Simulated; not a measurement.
A set of 12 reactions (ligand exchange), with CCSD(T)/CBS values in kJ/mol:

```
                                                                                         reaction      ΔE
                                     `[CH3][AlH][BH]N` + `O[SiH3]` → `[CH3][AlH][O][SiH3]` + `BN`  -206.0
                                     `O[SiH2][GeH3]` + `NC(=O)S` → `O=C(S)[NH][GeH3]` + `O[SiH3]`   -15.7
                            `O=C=[N][SnH3]` + `O[SiH2][SiH3]` → `[SiH3][SiH2][O][SnH3]` + `N=C=O`     8.8
                          `[NH2][GeH2][CH2]O` + `N[SiH](N)F` → `[NH2][GeH2][NH][SiH](N)F` + CH₃OH   -44.9
               `O[SiH2][Al]([OH])[OH]` + `N[Si](O)(O)O` → `O[SiH2]N[Si](O)(O)O` + `[OH][AlH][OH]`   -87.9
                               `[AlH2][NH][AlH2]` + `C/C=C/S` → `C/C=C\[S][AlH2]` + `[NH2][AlH2]`   -18.2
                                      `CC(=O)O[SiH2]F` + `[SiH3]P` → `F[SiH2]P[SiH3]` + `CC(=O)O`    72.3
                                                  `C[SiH2]CC=S` + `BNC` → `BN(C)[SiH2]C` + `CC=S`   -37.3
                                      `OC(F)[SiH](F)F` + `N[SiH2]F` → `F[SiH2]N[SiH](F)F` + `OCF`  -111.2
 `[SiH3][O][Mg][N]([SiH3])[SiH3]` + `BO[SiH2]S` → `BO[SiH2]S[SiH3]` + `[OH][Mg][N]([SiH3])[SiH3]`    61.4
               `O[Si](O)(F)O[SiH3]` + `[NH2][AlH][SeH]` → `[SiH3][NH][AlH][SeH]` + `O[Si](O)(O)F`    49.5
`FC[SiH]([SiH3])[SiH3]` + `[CH3][In]([NH2])[OH]` → `[CH3][In]([NH2])[O][SiH3]` + `FC[SiH2][SiH3]`  -105.1
```

Gas-phase electronic energies from the program, PBE0-D4/def2-TZVP geometries. CCSD(T)/CBS adds triple-zeta CCSD(T) − MP2 to the extrapolated MP2 energy (def2 sets, frozen cores). This one scheme is used for every species. Double bonds are as drawn, so ΔE can hold a change between cis and trans. DFT in def2-TZVPP. B3LYP here is the variant with VWN-RPA as its local correlation; programs differ in this. def2 core potentials past Kr. For Ge, In, Mg, Se, Sn outer-core shells are correlated without core-valence functions, which leaves a few kJ/mol of doubt a bond. Scalar relativity is left out up to krypton. One conformer a species, not always the lowest.

(1) Give the mean, mean absolute and largest difference (level minus CCSD(T)/CBS, kJ/mol) for: B3LYP-D4, ωB97X-V, ωB97M-V, PBE, r2SCAN, PBE0, HF/def2-TZVPP, MP2/def2-TZVPP, CCSD(T)/def2-TZVPP, MP2/def2-QZVPP, SCS-MP2/def2-QZVPP, HF/CBS(def2), MP2/CBS(def2), CCSD/CBS(def2). (Best estimate.)

The largest T1 diagnostic in the set is 0.018, for `N=C=O` (customary mark 0.02).

CCSD(T)/CBS is a level of theory with its own doubt, and the functionals carry their triple-zeta basis error, so these figures describe this set and don't rank the functionals.

## Answers

(1) The calculation gave: 
```tsv
level	mean	mean absolute	largest
B3LYP-D4	1.4	3.6	8.7
ωB97X-V	1.2	2.1	5.8
ωB97M-V	-0.2	2.7	-6.0
PBE	8.2	14.7	26.3
r2SCAN	1.9	4.6	8.8
PBE0	5.4	10.4	18.0
HF/def2-TZVPP	-0.7	16.1	-30.3
MP2/def2-TZVPP	-3.6	5.0	-11.1
CCSD(T)/def2-TZVPP	0.0	2.3	-5.1
MP2/def2-QZVPP	-3.8	4.5	-9.7
SCS-MP2/def2-QZVPP	-2.7	6.2	-12.5
HF/CBS(def2)	-1.0	17.4	-32.9
MP2/CBS(def2)	-3.7	4.2	-8.9
CCSD/CBS(def2)	0.5	2.2	4.6
```

Wall-clock times of runs on species here (4 to 15 atoms): PBE0-D4/def2-TZVPP single point (47 runs), 0.45 to 10 s each on 2 to 4 threads, plus one NVIDIA H100 GPU for 5 of the runs; wB97X-V/def2-TZVPP single point (47 runs), 1.1 to 18 s each on 2 to 4 threads, plus one NVIDIA H100 GPU for 5 of the runs; wB97M-V/def2-TZVPP single point (47 runs), 1.4 to 24 s each on 2 to 4 threads, plus one NVIDIA H100 GPU for 5 of the runs; MP2/def2-QZVPP single point (41 runs), 3.4 to 43 s each on 2 to 4 threads, plus one NVIDIA H100 GPU for 5 of the runs; CCSD(T)/def2-QZVPP single point (6 runs), 16 to 87 s each on 2 to 4 threads, plus one NVIDIA H100 GPU for one of the runs; PBE0-D4/def2-TZVP vibrational analysis (36 runs), 9 s to 4.9 min each on 2 to 4 threads, plus one NVIDIA H100 GPU for 2 of the runs. They ran on various AMD EPYC, Arm Neoverse and Intel Xeon processors (where recorded). Some hosts and some GPUs were shared, so the times are rough. The program was a development build.
